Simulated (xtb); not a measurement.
Cl₃Ti (SMILES [Cl][Ti]([Cl])[Cl]), doublet, at a GFN2-xTB geometry (such geometries of metal compounds can be far from the true shape); xtb with GFN2-xTB.

A correct input:

Here is a job for xtb.
```
$ xtb mol.xyz --gfn 2 --chrg 0 --uhf 1 --json

# file mol.xyz
4

Ti    -0.07313286    -0.25894649    -0.17957005
Cl     2.02625162    -0.11980684    -0.40106979
Cl    -0.74536583    -0.82514572     1.74484115
Cl    -1.18624328     1.28005978    -1.11138659
```

It converges to -15.38864 Eh.

Edit:
```diff
-$ xtb mol.xyz --gfn 2 --chrg 0 --uhf 1 --json
+$ xtb mol.xyz --gfn 2 --chrg 0 --uhf 2 --json
```

### Question
What happens when this is run?

### Answer
--uhf was given the multiplicity, not the number of unpaired electrons. The program accepts it and gives the same energy as the correct input, -15.38864 Eh, so here the slip does no harm.

Edit:
```diff
-Ti    -0.07313286    -0.25894649    -0.17957005
+Tix   -0.07313286   -0.25894649   -0.17957005
```

### Question
Predict the outcome of the edited job.

### Answer
The element symbol of atom 1 was typed as Tix. The program accepts it and gives the same energy as the correct input, -15.38864 Eh, so here the slip does no harm.

Edit:
```diff
-$ xtb mol.xyz --gfn 2 --chrg 0 --uhf 1 --json
+$ xtb mol.xyz --gfn 3 --chrg 0 --uhf 1 --json
```

### Question
Predict the outcome of the edited job.

### Answer
--gfn 3 names no method. The program accepts it and gives the same energy as the correct input, -15.38864 Eh, so here the slip does no harm.

Edit:
```diff
-Cl     2.02625162    -0.11980684    -0.40106979
+Cl    0.87159016   -0.19633365   -0.27924493
```

### Question
What happens when this is run?

### Answer
Atom 2 was placed far too close to atom 1. The run ends without an error, but with the wrong result: -6.58995 Eh against -15.38864 Eh for the correct input (8.80 Eh). Signs: gap 0.53 eV in place of 0.60 eV; gradient norm 33.771 Eh/bohr in place of 0.000 Eh/bohr.
